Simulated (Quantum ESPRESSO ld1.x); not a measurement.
Values are calculated unless marked as measured or tabulated.
All-electron atom: Cf88+ in [Ne] (the NIST ground configuration).

Level of theory: scalar-relativistic Kohn-Sham, revPBE, spin-unpolarised, spherical densities, point nucleus (ld1.x of Quantum ESPRESSO 7.5).

Energy parts (hartree):
total: -21021.263
kinetic: 27427.240
electron-nucleus: -49406.100
Hartree: 1159.328
exchange-correlation: -201.731

Orbitals (lengths in bohr, moments of r in powers of bohr; <r^-3> diverges for s and p1/2):
orbital	occ.	eigenvalue (hartree)	<r^2>	<r^-3>
1s	2	-5344.48	0.0002164	-
2s	2	-1289.90	0.003130	-
2p	6	-1108.40	0.002878	64650
3s	0	-530.717	0.01769	-
3p	0	-478.363	0.01861	19600

The highest occupied level is 2p at -30161 eV. For comparison, the ionisation energy in NIST's Atomic Spectra Database is 29000 eV (theoretical). In exact Kohn-Sham theory the highest level is minus the ionisation energy, but local and semilocal functionals leave it too shallow, through self-interaction and a potential that decays too fast; potentials with the right tail come closer. Summed over all electrons, <r^2> = 0.02396 bohr^2, which gives a Langevin (diamagnetic) susceptibility term of -0.019 x 10^-6 cm^3/mol. The density falls to 0.001 e/bohr^3 at r = 0.24 bohr.

Run on one thread of a shared host, so times are rough (Intel(R) Xeon(R) Processor @ 2.60GHz): 0.66 s of CPU time, 0.68 s wall, 22 iterations on 2149 mesh points.

Beside tabulated values, note that scalar-relativistic runs lack spin-orbit coupling.
